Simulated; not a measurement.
Born–Oppenheimer molecular dynamics of GaH₃OSi (6 atoms, charge 0, multiplicity 1). It starts at the highest image of a converged band. Of that band: Neighbouring images differ by up to 1.3 eV, so the band resolves the path poorly. A vibrational analysis at the climbing image gives one clearly imaginary mode, 1493i cm⁻¹: a first-order saddle point.

Computed with UKS r2SCAN/def2-SVP.

```yaml
ensemble: NVE (velocity Verlet)
time_step: 0.5 fs
steps_asked: 142
starting_velocities_drawn_for: 300 K
seed: 7327
```

Frames 5 fs apart, positions in Å.

Velocities at 5 fs (Å/ps):

```
O 1.91 3.79 1.32
Si 0.48 -0.97 -0.30
Ga 0.60 -0.49 -0.06
H -47.28 15.83 -15.42
H -12.01 -11.18 -10.91
H -25.93 -3.87 17.55
```

```xyz
6
Properties=species:S:1:pos:R:3 time_fs=5 energy_less_start_eV=-0.079 T=454
O 0.319 -1.072 -0.109
Si -0.685 0.525 -0.946
Ga 0.104 0.190 1.196
H -1.018 -0.947 -0.982
H 0.350 1.249 -1.854
H 0.657 0.022 2.594
6
Properties=species:S:1:pos:R:3 time_fs=10 energy_less_start_eV=-0.927 T=2093
O 0.332 -1.045 -0.098
Si -0.679 0.517 -0.945
Ga 0.107 0.187 1.195
H -1.377 -0.802 -1.179
H 0.232 1.161 -1.907
H 0.537 0.027 2.698
6
Properties=species:S:1:pos:R:3 time_fs=15 energy_less_start_eV=-1.868 T=3909
O 0.347 -0.993 -0.087
Si -0.667 0.486 -0.936
Ga 0.110 0.181 1.197
H -1.908 -0.388 -1.574
H 0.094 1.090 -2.073
H 0.394 0.103 2.731
6
Properties=species:S:1:pos:R:3 time_fs=20 energy_less_start_eV=-1.447 T=3098
O 0.353 -0.924 -0.100
Si -0.657 0.431 -0.929
Ga 0.113 0.177 1.203
H -2.190 0.302 -1.816
H -0.029 1.024 -2.227
H 0.252 0.222 2.709
6
Properties=species:S:1:pos:R:3 time_fs=25 energy_less_start_eV=-1.152 T=2528
O 0.347 -0.864 -0.156
Si -0.654 0.373 -0.934
Ga 0.113 0.178 1.214
H -2.063 0.893 -1.672
H -0.063 0.881 -2.178
H 0.172 0.324 2.757
6
Properties=species:S:1:pos:R:3 time_fs=30 energy_less_start_eV=-1.036 T=2302
O 0.335 -0.836 -0.248
Si -0.654 0.332 -0.942
Ga 0.109 0.188 1.232
H -1.833 1.117 -1.258
H 0.153 0.707 -2.145
H 0.196 0.333 2.804
6
Properties=species:S:1:pos:R:3 time_fs=35 energy_less_start_eV=-0.936 T=2109
O 0.319 -0.852 -0.345
Si -0.637 0.314 -0.950
Ga 0.102 0.204 1.252
H -1.948 1.099 -0.886
H 0.373 0.540 -2.143
H 0.349 0.186 2.803
6
Properties=species:S:1:pos:R:3 time_fs=40 energy_less_start_eV=-1.329 T=2871
O 0.302 -0.913 -0.420
Si -0.606 0.319 -0.961
Ga 0.093 0.224 1.271
H -2.129 0.826 -0.719
H 0.273 0.514 -2.112
H 0.611 -0.116 2.765
6
Properties=species:S:1:pos:R:3 time_fs=45 energy_less_start_eV=-2.102 T=4362
O 0.281 -0.996 -0.465
Si -0.578 0.336 -0.965
Ga 0.086 0.245 1.290
H -2.064 0.342 -0.817
H -0.003 0.764 -2.290
H 0.872 -0.479 2.576
6
Properties=species:S:1:pos:R:3 time_fs=50 energy_less_start_eV=-1.615 T=3423
O 0.249 -1.063 -0.489
Si -0.546 0.343 -0.968
Ga 0.083 0.263 1.307
H -1.986 -0.133 -1.057
H -0.355 1.149 -2.413
H 1.006 -0.739 2.193
6
Properties=species:S:1:pos:R:3 time_fs=55 energy_less_start_eV=-0.965 T=2167
O 0.216 -1.094 -0.505
Si -0.519 0.333 -0.982
Ga 0.082 0.276 1.321
H -1.913 -0.417 -1.284
H -0.633 1.416 -2.121
H 1.030 -0.857 1.790
6
Properties=species:S:1:pos:R:3 time_fs=60 energy_less_start_eV=-0.830 T=1906
O 0.194 -1.085 -0.518
Si -0.515 0.298 -1.002
Ga 0.083 0.285 1.331
H -1.746 -0.395 -1.430
H -0.650 1.620 -1.633
H 1.066 -0.944 1.554
```

Of the whole run (71 fs, mean temperature of the second half 2741 K): The conserved energy stayed within 0.34 meV per atom of its start (net change -0.11 meV per atom), so the integration is sound. The kinetic energy rose, since the run started high on the potential surface and went downhill. A run of 0.071 ps of so small a system gives no equilibrium averages. The orbitals were unrestricted but ended closed-shell.

Run time: 17 min on 2 threads of Arm Neoverse N1 (shared host), peak memory 0.21 GiB.
